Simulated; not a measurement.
`[BH2][Zn][CH2]C` + `N=C=N` → `BN=C=N` + `C[CH2][ZnH]`  (cleavage of the B–Zn bond)

Computed with an electronic-structure code on PBE0-D4/def2-TZVP structures; ΔE is electronic, products minus reactants. CCSD(T)/CBS adds triple-zeta CCSD(T) − MP2 to the extrapolated MP2 energy (def2 sets, frozen cores). This one scheme is used for every species. DFT in def2-TZVPP. B3LYP here is the variant with VWN-RPA as its local correlation; programs differ in this. Scalar relativity is left out up to krypton. Each species was taken in one conformer, which may not be the lowest.

Task: Is it downhill or uphill in electronic energy at CCSD(T)/CBS, and by how much? (Best estimate.)

Result: Computed: Downhill: ΔE = -1.44 eV.

Task: What do these levels give: PBE-D4, B3LYP-D4, B2PLYP, HF/def2-TZVPP, MP2/def2-TZVPP, HF/CBS(def2)? (Estimate.)

Result: The calculation gave: PBE-D4 -1.55, B3LYP-D4 -1.61, B2PLYP -1.56, HF/def2-TZVPP -1.56, MP2/def2-TZVPP -1.54, HF/CBS(def2) -1.56 eV.

Largest T1 diagnostic among the species: 0.017.

Wall times of runs on species here (5 to 11 atoms): PBE-D4/def2-TZVPP single point (4 runs), 0.8 to 2.4 s each; PBE0-D4/def2-TZVP vibrational analysis (3 runs), 10 to 71 s each. They ran on 2 to 4 threads of Arm Neoverse N1 or Arm Neoverse V2. The hosts were shared with other jobs. The program was a development build.
